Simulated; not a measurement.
System: AlPH₆, charge 0, singlet. AlPH6 (SMILES P.[AlH3]).
B3LYP-D3(BJ)/def2-TZVP minimum from the program:
```
P
H 1 1.4081
H 1 1.4081 2 98.55
H 1 1.4081 2 98.55 3 -100.06
Al 1 2.5450 2 118.94 3 129.97
H 5 1.5909 1 96.80 2 60.00
H 5 1.5909 6 118.62 1 -101.58
H 5 1.5909 6 118.62 7 -156.83
```
Charge 0, spin multiplicity 1.

Atomisation energy term by term, kcal/mol (programs: the program). Radicals and triplets start from unrestricted determinants; spin-orbit coupling is neglected. Correlated methods leave the cores frozen. Rows without X2C or -DK are non-relativistic. CBS(X,Y): correlation extrapolated as X^-3, Hartree-Fock from the larger set. A bracket is a step between two methods taken in the basis named. '+ core + X2C': CCSD(T) terms for core correlation (cc-pwCVTZ, 1s frozen past Ne) and scalar relativity (cc-pVTZ-DK). For partners of very few electrons the exact lower level stands in for a higher one.

```
term                                       basis  kcal/mol
------------------  ----------------------------  --------
Hartree-Fock                         cc-pV(Q+d)Z    352.80
CCSD correlation    CBS(cc-pV(T+d)Z,cc-pV(Q+d)Z)    116.46
(T)                 CBS(cc-pV(T+d)Z,cc-pV(Q+d)Z)      3.09
CCSDT(Q) - CCSD(T)                   cc-pV(T+d)Z      0.20
core correlation                       cc-pwCVTZ     -0.39
scalar relativity                X2C, cc-pVTZ-DK     -1.03
sum: De                                              471.1
```

The step beyond CCSD(T) by other levels: CCSDT(Q) in cc-pV(D+d)Z 0.35 kcal/mol.
